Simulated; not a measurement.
Neutral seaborgium inside a hard spherical wall (all orbitals vanish at R), configuration held at [Rn] 5f14 6d4 7s2 and not refilled when levels cross. Calculated with a radial shooting solver on a logarithmic mesh with Libxc functionals: scalar-relativistic Kohn-Sham, PBE, spin-polarised, spherical densities, finite nucleus; open shells are filled with parallel spins first (spin-orbit coupling, left out, can overturn this in heavy ions); Fermi nuclear charge, rms radius 5.97 fm (estimated from 0.836 A^(1/3) + 0.57 fm). Eigenvalues in eV for spin up, with the zero of energy where the potential of the charges vanishes at infinity; a dash marks a level that is unbound or too diffuse for the functional's potential to be trusted. A positive occupied level is held by the wall or, in an anion where self-interaction has pushed it up, behind a barrier. The pressure on the wall is -dE/dV.

R (bohr) = free: E (hartree) -40454.4717; kinetic (hartree) 51249.334; e(6p) -40.715; e(5f) -29.551; e(7s) -7.459; e(6d) -4.385; e(7p, empty) -1.417; e(7d, empty) -; pressure (GPa) 0
R (bohr) = 12: E (hartree) -40454.4717; kinetic (hartree) 51249.335; e(6p) -40.712; e(5f) -29.547; e(7s) -7.457; e(6d) -4.382; e(7p, empty) -1.381; e(7d, empty) 1.878; pressure (GPa) 0.000559
R (bohr) = 10: E (hartree) -40454.4714; kinetic (hartree) 51249.338; e(6p) -40.686; e(5f) -29.521; e(7s) -7.438; e(6d) -4.360; e(7p, empty) -1.272; e(7d, empty) 2.816; pressure (GPa) 0.00965
R (bohr) = 8: E (hartree) -40454.4678; kinetic (hartree) 51249.372; e(6p) -40.501; e(5f) -29.331; e(7s) -7.297; e(6d) -4.198; e(7p, empty) -0.815; e(7d, empty) 4.978; pressure (GPa) 0.180
R (bohr) = 7: E (hartree) -40454.4580; kinetic (hartree) 51249.449; e(6p) -40.163; e(5f) -28.980; e(7s) -7.029; e(6d) -3.903; e(7p, empty) -0.150; e(7d, empty) 7.189; pressure (GPa) 0.818
R (bohr) = 5: E (hartree) -40454.2984; kinetic (hartree) 51250.374; e(6p) -37.419; e(5f) -26.054; e(7s) -4.358; e(6d) -1.382; e(7p, empty) 5.060; e(7d, empty) 19.158; pressure (GPa) 21.1
R (bohr) = 4: E (hartree) -40453.8070; kinetic (hartree) 51252.672; e(6p) -33.139; e(5f) -21.284; e(7s) 1.532; e(6d) 3.170; e(7p, empty) 15.285; e(7d, empty) 37.297; pressure (GPa) 136
R (bohr) = 2.5: E (hartree) -40446.7873; kinetic (hartree) 51282.300; e(6p) -8.931; e(5f) 5.739; e(7s) 57.831; e(6d) 36.285; e(7p, empty) 97.651; e(7d, empty) 149.76; pressure (GPa) 5730
R (bohr) = 1.5: E (hartree) -40366.3964; kinetic (hartree) 51577.233; e(6p) 148.40; e(5f) 125.70; e(7s) 436.18; e(6d) 246.66; e(7p, empty) 553.08; e(7d, empty) 669.09; pressure (GPa) 277000

Time and hardware: 9 timed runs behind this needed 0.32 to 0.4 s of wall time each (median 0.37 s), on one thread of Arm Neoverse V2. The hosts were shared, so the times are rough.
